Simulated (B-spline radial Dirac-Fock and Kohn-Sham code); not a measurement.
# Cross section and asymmetry of the 6s subshell of Cm³⁺

System: Cm³⁺ in the configuration [Rn] 5f6 7p1 (not the ground configuration). The computed 6s threshold is 96.32 eV; without correlation, outer thresholds are uncertain by 1 to 2 eV. With an open shell the threshold is an average over the terms of the final ion.

Calculated with a B-spline atomic structure program, using Dirac-Hartree-Slater photoionisation with all multipoles and Dirac-Fock thresholds. Interchannel coupling and autoionising resonances are not included, so magnitudes near threshold are approximate.

| kinetic energy (eV) | σ (Mb) | β |
| --- | --- | --- |
| 1.5 | 0.110 | -0.84 |
| 1.9 | 0.109 | -0.84 |
| 2.3 | 0.108 | -0.84 |
| 2.9 | 0.106 | -0.84 |
| 3.7 | 0.105 | -0.84 |
| 4.6 | 0.103 | -0.84 |
| 5.7 | 0.0999 | -0.84 |
| 7.2 | 0.0969 | -0.84 |
| 9.0 | 0.0934 | -0.84 |
| 11.2 | 0.0896 | -0.83 |
| 14.0 | 0.0854 | -0.81 |
| 17.5 | 0.0796 | -0.77 |
| 21.9 | 0.0730 | -0.76 |
| 27.4 | 0.0676 | -0.71 |
| 34.2 | 0.0622 | -0.63 |
| 42.8 | 0.0569 | -0.53 |
| 53.5 | 0.0518 | -0.38 |
| 66.9 | 0.0469 | -0.21 |
| 83.7 | 0.0419 | -0.02 |
| 104.7 | 0.0368 | 0.17 |
| 130.9 | 0.0316 | 0.35 |
| 163.6 | 0.0267 | 0.51 |
| 204.6 | 0.0224 | 0.67 |
| 255.8 | 0.0188 | 0.83 |
| 319.9 | 0.0155 | 0.99 |
| 400.0 | 0.0124 | 1.11 |

The cross section shows no minimum in this range. It is largest at the lowest energy, 0.110 Mb. β ranges from -0.84 (at 5.7 eV) to 1.11.
